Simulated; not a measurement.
Values are calculated unless marked as measured or tabulated.
Q: Ionisation of No, [Rn] 5f14 7s2, to No+, [Rn] 5f14 7s1, under several functionals. Dirac Kohn-Sham, spin-unpolarised, spherical densities, finite nucleus; a radial shooting solver on a logarithmic mesh with Libxc functionals. The NIST Atomic Spectra Database gives 6.626 eV (measured). Rank these functionals by the error of their Delta-SCF ionisation energy: OLYP; BLYP; BP86; PBEsol; HCTH/407; B86b exchange with PBE correlation; exchange-only LDA; revPBE.

A: From best to worst: OLYP 6.494 eV (-0.132); revPBE 6.780 eV (+0.154); HCTH/407 6.834 eV (+0.208); BLYP 6.897 eV (+0.271); PBEsol 6.912 eV (+0.286); B86b exchange with PBE correlation 6.920 eV (+0.294); exchange-only LDA 6.240 eV (-0.386); BP86 7.083 eV (+0.457). Spin polarisation and multiplet splitting are left out, so open shells lie too high by an amount that depends on their filling.

Beside tabulated values, note that spin-unpolarised runs miss the spin-polarisation part of the exchange energy of open shells.

Timing: 16 timed runs behind this took 0.22 to 0.25 s of wall time each (median 0.23 s), on one thread (processor not recorded).
